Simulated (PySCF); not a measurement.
# Working out the ionisation energy of Tl

Tl [Xe] 4f14 5d10 6s2 6p1 (2P) → Tl⁺ [Xe] 4f14 5d10 6s2 (1S). Computed with PySCF 2.14 in aug-cc-pVQZ-DK3 (10s9p7d4f2g, 118 functions), with the spin-free X2C one-electron Hamiltonian (Gaussian nucleus). Frozen: [Xe] 4f14 5d10. Energies in hartree (1 hartree = 27.21139 eV):

| part | Tl (lower) | Tl⁺ (upper) |
| --- | --- | --- |
| UHF | -20241.590005 | -20241.406366 |
| CCSD correlation | -0.036195 | -0.027641 |
| (T) | -0.000576 | 0.000000 |

What does Hartree-Fock give?

(-20241.406366) − (-20241.590005) = 0.183639 hartree = 4.997 eV.

What do CCSD and CCSD(T) give?

The CCSD correlation energies differ by 0.008554 hartree = 0.233 eV and the triples by 0.000576 hartree = 0.016 eV, so CCSD gives 5.230 eV and CCSD(T) 5.246 eV.

Measured between the centres of the two terms (NIST): 5.464 eV, so CCSD(T) (valence) is off by -0.218 eV.

What remains against the reference includes basis incompleteness, the frozen core and higher excitations.
